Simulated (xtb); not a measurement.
Species: CHN, SMILES `[C-]#[NH+]` (charge 0, multiplicity 1).

### Question
Give a relaxed geometry from GFN2-xTB run with xtb.

### Answer
The relaxation ends at a linear minimum, hydrogen isocyanide (the atoms follow the SMILES, hydrogen last).
Bonds (Å): C1–N2 1.159, N2–H3 0.997. Bond angles (°): C1–N2–H3 180.0.
